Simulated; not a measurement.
`N#C[SiH](Cl)[SiH2]F` + HCl → `F[SiH2]Cl` + `N#C[SiH2]Cl` at 600 K and 1 bar (cleavage of the Si–Si bond).

Gas-phase electronic energies from the program, PBE0-D4/def2-TZVP geometries. CCSD(T)/CBS is the MP2 limit (def2-TZVPP, def2-QZVPP) plus CCSD(T) − MP2 in def2-TZVPP, frozen cores. This one scheme is used for every species. One conformer a species, not always the lowest.

| species | CCSD(T)/CBS energy (Eh) | H − E (kJ/mol) | S (J/(mol·K)) |
| --- | --- | --- | --- |
| `N#C[SiH](Cl)[SiH2]F` | -1232.38364 | 172.1 | 493.0 |
| HCl | -460.38127 | 35.4 | 207.2 |
| `F[SiH2]Cl` | -849.96195 | 91.2 | 329.4 |
| `N#C[SiH2]Cl` | -842.84721 | 114.3 | 369.0 |

H − E and S are ideal-gas, rigid-rotor, harmonic terms from PBE0-D4/def2-TZVP, for one conformer and one mirror image of each species. 1 Eh = 2625.50 kJ/mol, R = 8.31446 J/(mol·K).

Task: By hand: ΔE, ΔH, ΔS and ΔG.

Result: ΔE = (-849.96195) + (-842.84721) − (-1232.38364) − (-460.38127) = -0.04425 Eh = -116.2 kJ/mol. Δ(H − E) = 91.2 + 114.3 − 172.1 − 35.4 = -2.0, so ΔH = -118.2 kJ/mol. ΔS = 329.4 + 369.0 − 493.0 − 207.2 = -1.8 J/(mol·K). ΔG = -118.2 − 600 × (-1.8)/1000 = -117.1 kJ/mol.

Task: By hand: the equilibrium constant, and the temperature at which ΔG would vanish if ΔH and ΔS stayed fixed.

Result: log₁₀ K = −ΔG/(RT ln 10) = 10.2. ΔG = 0 at ΔH/ΔS = 65667 K, far beyond where these terms or the molecules hold.

The number of gas molecules stays the same, so ΔS is small and ΔH decides. A doubt of 5 kJ/mol in ΔE shifts log₁₀ K by 0.4 here. Other conformers and mirror images would add mixing entropy, several J/(mol·K) or more a flexible species. Modes under 60 cm⁻¹, often nearly free rotors, make the harmonic entropy too high. These are equilibria of isolated gas molecules and say nothing of rates. Largest T1 diagnostic: 0.012 (customary marks: 0.02 for closed shells, 0.045 for open ones).

Wall-clock times of runs on species here (2 to 9 atoms): PBE0-D4/def2-TZVPP single point (4 runs), 0.2 to 4.2 s each; PBE0-D4/def2-TZVP relaxation (4 runs), 0.65 to 37 s each; CCSD(T)/def2-TZVPP single point (4 runs), 0.25 s to 4.1 min each; PBE0-D4/def2-TZVP vibrational analysis (4 runs), 1.5 s to 2.9 min each. They ran on 2 to 4 threads of AMD EPYC 7R13 (where recorded). Some hosts were shared, and the program was a development build.
